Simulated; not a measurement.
The numbers below are computed, except where a source is named.
Charge is removed step by step from the 6p down level of U+, starting from [Hg] 5f3 6p(up 3, down 3) 7s2. Code: a radial shooting solver on a logarithmic mesh with Libxc functionals. Model: scalar-relativistic Kohn-Sham, BLYP, spin-polarised, spherical densities, finite nucleus; open shells are filled with parallel spins first (spin-orbit coupling, left out, can overturn this in heavy ions); Fermi nuclear charge, rms radius 5.8571 fm.

removed (e)  E - E(0) (eV)  eigenvalue (eV)  E minus straight line (eV)
0                    0.000          -29.599                       0.000
0.1                  3.004          -30.559                      -0.445
0.2                  6.105          -31.529                      -0.793
0.3                  9.303          -32.508                      -1.044
0.4                 12.600          -33.497                      -1.196
0.5                 15.996          -34.493                      -1.250
0.6                 19.491          -35.498                      -1.203
0.7                 23.088          -36.511                      -1.055
0.8                 26.786          -37.531                      -0.806
0.9                 30.587          -38.558                      -0.455
1                   34.490          -39.593                       0.000

Removing the whole electron costs 34.490 eV by Delta-SCF, against 29.599 eV from minus the eigenvalue at the starting occupation. Slater's transition state (half an electron removed) gives 34.493 eV. Integrating minus the eigenvalue over the occupation (Janak's theorem) gives 34.527 eV. In this scalar-relativistic scheme the density is built from large components alone, so the theorem holds only approximately. The mean slope of the eigenvalue, de/dn, is 9.99 eV per electron.

Cost: 11 timed runs behind this took 0.26 to 0.32 s of wall time each (median 0.29 s), on one thread (processor not recorded).
